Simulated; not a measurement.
Calculated with an electronic-structure code (gas phase, PBE0-D4/def2-TZVP geometries, no zero-point term in ΔE). CCSD(T)/CBS is the MP2 limit (def2-TZVPP, def2-QZVPP) plus CCSD(T) − MP2 in def2-TZVPP, frozen cores. DFT in def2-TZVPP. B3LYP here is the variant with VWN-RPA as its local correlation; programs differ in this. One conformer a species, not always the lowest.

Consider the ligand exchange at the Si–C bond: `O=C([SiH3])O[SiH3]` + `OCS` → `OCS[SiH3]` + `O=CO[SiH3]`.

| level | ΔE (kcal/mol) | difference from CCSD(T)/CBS |
| --- | --- | --- |
| PBE-D4 | -18.4 | -0.2 |
| r2SCAN-D4 | -19.1 | -0.9 |
| PBE0-D4 | -19.1 | -0.9 |
| B3LYP-D4 | -17.7 | 0.5 |
| ωB97M-V | -17.9 | 0.3 |
| B2PLYP | -17.8 | 0.4 |
| PBE | -18.1 | 0.1 |
| B3LYP | -17.2 | 1.0 |
| HF/def2-TZVPP | -18.6 | -0.4 |
| MP2/def2-TZVPP | -19.2 | -1.0 |
| SCS-MP2/def2-TZVPP | -18.3 | -0.1 |
| CCSD/def2-TZVPP | -17.7 | 0.5 |
| HF/def2-QZVPP | -18.4 | -0.2 |
| MP2/def2-QZVPP | -19.4 | -1.2 |
| SCS-MP2/def2-QZVPP | -18.5 | -0.3 |
| CCSD/CBS(def2) | -18.1 | 0.1 |
| CCSD(T)/CBS | -18.2 | 0 |

Largest T1 diagnostic among the species: 0.016.

From PBE to PBE0 (25 % exact exchange), in def2-TZVPP and without D4, ΔE moves by −0.8 kcal/mol.

CCSD(T)/CBS has its own doubt, a few kJ/mol and more with outer-core shells, so smaller differences from it don't rank the levels.

Wall-clock times of runs on species here (7 to 11 atoms): PBE-D4/def2-TZVPP single point (4 runs), 1.1 to 3.7 s each; r2SCAN-D4/def2-TZVPP single point (4 runs), 1.9 to 7 s each; MP2/def2-QZVPP single point (4 runs), 7.5 to 29 s each; CCSD(T)/def2-TZVPP single point (4 runs), 12 s to 2.7 min each. They ran on 2 to 4 threads of various Arm Neoverse and Intel Xeon processors. The hosts were shared, and the program was a development build.
